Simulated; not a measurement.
One change: `FB[CH2][GeH3]` becomes `NCBF`.

PBE0-D4/def2-TZVP geometries, multiplicity 1. Each molecule was computed in one conformer, which needn't be the lowest.

Scalar relativity is left out up to krypton.

| property | `FB[CH2][GeH3]` |
| --- | --- |
| size of the dipole moment (ωB97M-V/def2-TZVPP) / D | 1.43 |
| LUMO energy (B3LYP/def2-TZVPP) / eV | -0.94 |
| LUMO energy (PBE/def2-TZVPP) / eV | -1.66 |
| size of the dipole moment (B3LYP/def2-TZVPP) / D | 1.46 |
| ideal-gas entropy at 298 K and 1 bar (rigid rotor, harmonic PBE0-D4/def2-TZVP) / J/(mol·K) | 338 |
| size of the dipole moment (PBE/def2-TZVPP) / D | 1.40 |

Question: Give the same properties after the change, and the shifts. (Best estimate.)

Answer: The calculation gave: 
```
                                                                                  property  `NCBF`  shift
                                        size of the dipole moment (ωB97M-V/def2-TZVPP) / D    1.79   0.36
                                                       LUMO energy (B3LYP/def2-TZVPP) / eV   -0.71   0.23
                                                         LUMO energy (PBE/def2-TZVPP) / eV   -1.47   0.19
                                          size of the dipole moment (B3LYP/def2-TZVPP) / D    1.80   0.34
ideal-gas entropy at 298 K and 1 bar (rigid rotor, harmonic PBE0-D4/def2-TZVP) / J/(mol·K)     296    -42
                                            size of the dipole moment (PBE/def2-TZVPP) / D    1.74   0.34
```

With PBE0 the HOMO rises by 1.76 eV and the LUMO rises by 0.25 eV, so the gap narrows by about 1.51 eV. PBE moves the HOMO by 1.84 eV and ωB97M-V by 1.60 eV. The zero-point energy changes by 9.8 kJ/mol with -3 modes. Dipoles are sizes alone; their direction can turn.

B3LYP here is the variant with VWN-RPA as its local correlation; programs differ in this.

Positive LUMOs are unbound, so they and the gaps depend on the basis.

Wall-clock times of runs on species here (9 to 10 atoms): PBE0-D4/def2-TZVPP single point (2 runs), 2.6 to 3.7 s each; B97M-V/def2-TZVPP single point (2 runs), 8.5 to 9.5 s each; wB97M-V/def2-TZVPP single point (2 runs), 10 to 12 s each; PBE0-D4/def2-TZVP relaxation (2 runs), 30 to 51 s each; PBE0-D4/def2-TZVP vibrational analysis (2 runs), 99 s to 2.4 min each. They ran on 2 to 4 threads of Arm Neoverse V1 or virtual AMD Turin. The hosts were shared, and the program was a development build.
